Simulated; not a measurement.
Reactions of ClH$_{6}$NOSi$_{2}$ (`N[SiH](Cl)O[SiH3]`).

Calculated with an electronic-structure code (gas phase, PBE0-D4/def2-TZVP geometries, no zero-point term in ΔE). CCSD(T)/CBS adds triple-zeta CCSD(T) − MP2 to the extrapolated MP2 energy (def2 sets, frozen cores). This one scheme is used for every species. DFT in def2-TZVPP. B3LYP here is the variant with VWN-RPA as its local correlation; programs differ in this. Elements past krypton have def2 core potentials. For Ge, Sb outer-core shells are correlated without core-valence functions, which leaves a few kJ/mol of doubt a bond. Scalar relativity is left out up to krypton. Each species was taken in one conformer, which may not be the lowest.

```
                                                                           reaction  B3LYP-D4 (kJ/mol)  CCSD(T)/CBS(def2) (kJ/mol)
  `N[SiH](Cl)O[SiH3]` + `C[CH2][SbH][OH]` → `[OH][SbH][CH2][SiH3]` + `CO[SiH](N)Cl`                142                         147
     `N[SiH](Cl)O[SiH3]` + `[F][GeH2][SH]` → `[SiH3]O[SiH](S)Cl` + `[NH2][GeH2][F]`                 40                          36
                               `N[SiH](Cl)O[SiH3]` + CH₄ → `C[SiH](N)O[SiH3]` + HCl                115                         113
`N[SiH](Cl)O[SiH3]` + `[O]1[SiH2][GeH2]1` → `N[SiH2]O[SiH3]` + `Cl[SiH]1[O][GeH2]1`                  7                           9
                `N[SiH](Cl)O[SiH3]` + `[F][GeH3]` → `N[SiH](Cl)[GeH2][F]` + silanol                120                         122
  `N[SiH](Cl)O[SiH3]` + `C[SiH]1[SiH2]S1` → `[SiH3][SiH]1[SiH2]S1` + `CO[SiH](N)Cl`                188                         195
                    `N[SiH](Cl)O[SiH3]` + silanol → `[SiH3]O[SiH](Cl)O[SiH3]` + NH₃                -70                         -68
            `N[SiH](Cl)O[SiH3]` + `B1C[SiH2]1` → `[SiH3]B1C[SiH2]1` + `N[SiH](O)Cl`                102                          99
                 `N[SiH](Cl)O[SiH3]` + diethylamine → `CC[SiH](Cl)O[SiH3]` + `CCNN`                157                         164
        `N[SiH](Cl)O[SiH3]` + `C[O][Ge][NH2]` → `N[SiH](N)O[SiH3]` + `C[O][Ge][Cl]`                -36                         -27
```

Largest T1 diagnostic: 0.015, for `C[O][Ge][Cl]`.

Wall times of runs on species here (2 to 16 atoms): PBE0-D4/def2-TZVPP single point (29 runs), 0.2 to 7.5 s each on 2 to 4 threads, plus one NVIDIA H100 GPU for 5 of the runs; PBE0-D4/def2-TZVP vibrational analysis (23 runs), 1.5 s to 5.3 min each on 2 to 4 threads, plus one NVIDIA H100 GPU for 2 of the runs. They ran on various AMD EPYC, Arm Neoverse and Intel Xeon processors (where recorded). Some hosts and some GPUs were shared, so the times are rough. The program was a development build.
